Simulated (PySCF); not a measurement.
Question: Give a PBE0-D3(BJ)/def2-SVP geometry of `C1([C@H](C#N)C)=C(C(=C)C1=C)C=C`.

Answer: 
```xyz
23
C11H11N angstrom
C      2.8320    1.6722   -0.2424
C      1.5022    1.5382   -0.3696
C      0.7964    0.2863   -0.2446
C     -0.5348   -0.0696   -0.2773
C     -1.8500    0.6288   -0.3972
C     -2.5924    0.6634    0.9510
C     -1.7179    1.9769   -0.9511
N     -1.6243    3.0528   -1.3667
C     -0.2440   -1.4979   -0.0682
C     -0.9508   -2.6278    0.0298
C      1.2099   -1.1302   -0.0293
C      2.3363   -1.8254    0.1316
H      3.3087    2.6491   -0.3490
H      3.4816    0.8218   -0.0260
H      0.8919    2.4209   -0.5826
H     -2.4639    0.0544   -1.1154
H     -2.0243    1.2525    1.6840
H     -3.5900    1.1098    0.8345
H     -2.7010   -0.3587    1.3387
H     -2.0414   -2.6265   -0.0422
H     -0.4557   -3.5899    0.1790
H      3.3210   -1.3559    0.1228
H      2.2978   -2.9079    0.2760
```

Orientation and origin are arbitrary. Atoms count from 1 in this order. The 4-membered ring C3–C4–C9–C11 has internal angles of 87.6° to 93.2° (sum 360°, against 360° for a flat polygon); it is planar, 0.00 Å rms from its mean plane, widest ring torsion 0°. The 11 C–C bonds span 1.333 Å (C11=C12, drawn double) to 1.539 Å (C5–C6, drawn single), a spread of 0.206 Å. Of the pairs four or more bonds apart, H14···H22 is among the closest relative to their van der Waals radii: 2.19 Å, 91 % of the sum of Bondi's values.

Bonds between heavy atoms (Å): C1=C2 1.343, C2–C3 1.443, C3=C4 1.378, C4–C5 1.494, C5–C6 1.539, C5–C7 1.463, C7≡N8 1.157, C4–C9 1.473, C9=C10 1.336, C9–C11 1.500, C11=C12 1.333, C3–C11 1.491.

Level of theory: PBE0-D3(BJ)/def2-SVP geometry optimisation, gas phase (PySCF).

Point group: C1 (no symmetry element, even within 0.4 Å). Not checked by PBE0-D3(BJ)/def2-SVP frequencies. The numbers are those of one conformer (C1–C2–C3–C4 177°, C3–C4–C5–C6 -106°).

Run time: the PBE0-D3(BJ)/def2-SVP geometry optimisation behind this (23 atoms in its input) needed 9.5 min of wall time on one thread of Arm Neoverse N1, with a peak memory of 0.93 GiB. The host was shared with other jobs.
